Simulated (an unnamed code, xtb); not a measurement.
One start relaxed at several levels (xtb for GFN2-xTB, else the unnamed code in def2-TZVP; the unnamed code runs restricted): [H8NSi3]+ (intended: bonds 8 H–Si, 3 N–Si), every atom displaced at random, sigma 0.10 A.

```xyz
12

Si    -0.8139    -1.1374     1.2213
N     -0.2539    -0.1303     0.0847
Si     1.6906    -0.3216    -0.4564
Si    -0.9637     1.4082    -0.5312
H     -1.5796    -2.2283     0.7840
H     -0.7229    -0.6958     2.7895
H      1.2555    -0.9195    -1.7260
H      2.1632    -1.5410     0.5175
H      2.3918     0.6779    -0.3856
H     -0.0400     2.4582     0.0203
H     -2.4262     1.2139    -0.1010
H     -0.7009     1.2156    -2.2171
```
Charge +1, spin multiplicity 1.

Bonds are judged by distance (1.2 times the sum of covalent radii, 1.32 for bridging hydrogen, 1.5 where pieces are held stiffly; atoms across a flat four-ring of two O, N, S or halogen bridges, and doubly bridged s-block atoms, are not joined).

```json
[
 {"level": "GFN2-xTB", "first stationary point": "minimum", "lowering from it (kcal/mol)": "0.0", "final structure": "same bonds", "point group": "C2", "N–Si bonds (Å)": "1.666 to 1.836", "Si–H bonds (Å)": "1.450 to 1.462", "lowest mode (cm⁻¹)": "33", "rough cost (core-s, shared machine)": "-"},
 {"level": "PBE", "first stationary point": "very flat minimum (lowest mode 8 cm⁻¹; its symmetry is not resolved)", "lowering from it (kcal/mol)": "0.0", "final structure": "formed Si–Si, Si–H (bonds: 9 H–Si, 3 N–Si, 1 Si–Si)", "point group": "C1", "N–Si bonds (Å)": "1.723 to 1.796", "Si–H bonds (Å)": "1.484 to 1.690", "lowest mode (cm⁻¹)": "8", "rough cost (core-s, shared machine)": "300"},
 {"level": "B3LYP (VWN5)", "first stationary point": "minimum", "lowering from it (kcal/mol)": "0.0", "final structure": "same bonds", "point group": "C2v", "N–Si bonds (Å)": "1.640 to 1.826", "Si–H bonds (Å)": "1.466 to 1.474", "lowest mode (cm⁻¹)": "38", "rough cost (core-s, shared machine)": "600"}
]
```

PBE: Another start of this set ends 2.11 kcal/mol lower at this level ([NH2+]=[Si]([SiH3])[SiH3]; C2v).
